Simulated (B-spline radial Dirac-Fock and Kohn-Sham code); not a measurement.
## Magnetic form factor of the 6d shell of Lr

System: the free lawrencium atom in the configuration [Rn] 5f14 6d1 7s1 7p1 (not the ground configuration).

Input file task.json (cfg lists n, l and occupation; rrms is the nuclear radius in fm):

```json
{"items": [{
  "Z": 103,
  "q": 0,
  "cfg": [[1, 0, 2], [2, 0, 2], [2, 1, 6], [3, 0, 2], [3, 1, 6], [3, 2, 10], [4, 0, 2], [4, 1, 6], [4, 2, 10], [4, 3, 14], [5, 0, 2], [5, 1, 6], [5, 2, 10], [5, 3, 14], [6, 0, 2], [6, 1, 6], [6, 2, 1], [7, 0, 1], [7, 1, 1]],
  "A": 266,
  "rrms": 5.9465,
  "do": ["scatter"],
  "s": [0.0, 0.07, 0.08, 0.09, 0.11, 0.13, 0.15, 0.18, 0.21, 0.25, 0.29, 0.34, 0.41, 0.48, 0.56, 0.67, 0.78, 0.92, 1.09, 1.28, 1.51, 1.78, 2.1],
  "pz": [0, 0.1, 0.2, 0.3, 0.4, 0.5, 0.6, 0.8, 1.0, 1.2, 1.4, 1.6, 1.8, 2.0, 2.5, 3.0, 4.0, 5.0, 7.0, 10.0, 15.0, 20.0, 30.0, 40.0, 60.0, 100.0],
  "hv_scatter": [1000, 8047.8, 20000, 30000, 100000, 200000, 500000, 1000000]
}]}
```

Run with: `python xray_run.py task.json out`

These are calculated numbers from a radial B-spline solver; the model is relativistic Hartree-Fock (Dirac-Fock) wave functions, averaged over the configuration. ⟨j_K⟩ is the integral of the 6d radial density with the spherical Bessel function j_K(4πsr), s = sin θ/λ.

| s (Å⁻¹) | ⟨j0⟩ | ⟨j2⟩ | ⟨j4⟩ |
| --- | --- | --- | --- |
| 0 | 1.0000 | 0.0000 | 0.0000 |
| 0.07 | 0.7002 | 0.1092 | 0.0075 |
| 0.08 | 0.6304 | 0.1309 | 0.0115 |
| 0.09 | 0.5608 | 0.1508 | 0.0166 |
| 0.11 | 0.4281 | 0.1828 | 0.0292 |
| 0.13 | 0.3115 | 0.2025 | 0.0438 |
| 0.15 | 0.2149 | 0.2101 | 0.0588 |
| 0.18 | 0.1077 | 0.2034 | 0.0788 |
| 0.21 | 0.0391 | 0.1823 | 0.0932 |
| 0.25 | -0.0092 | 0.1445 | 0.1023 |
| 0.29 | -0.0267 | 0.1062 | 0.1017 |
| 0.34 | -0.0268 | 0.0655 | 0.0920 |
| 0.41 | -0.0133 | 0.0267 | 0.0708 |
| 0.48 | 0.0003 | 0.0059 | 0.0491 |
| 0.56 | 0.0093 | -0.0033 | 0.0286 |
| 0.67 | 0.0116 | -0.0035 | 0.0104 |
| 0.78 | 0.0082 | 0.0007 | 0.0016 |
| 0.92 | 0.0027 | 0.0047 | -0.0012 |
| 1.09 | -0.0009 | 0.0055 | 0.0004 |
| 1.28 | -0.0010 | 0.0035 | 0.0027 |
| 1.51 | 0.0006 | 0.0008 | 0.0034 |

Radial moments of the shell: ⟨r²⟩ = 10.23, ⟨r⁴⟩ = 212.6, ⟨r⁶⟩ = 8014 in powers of bohr.
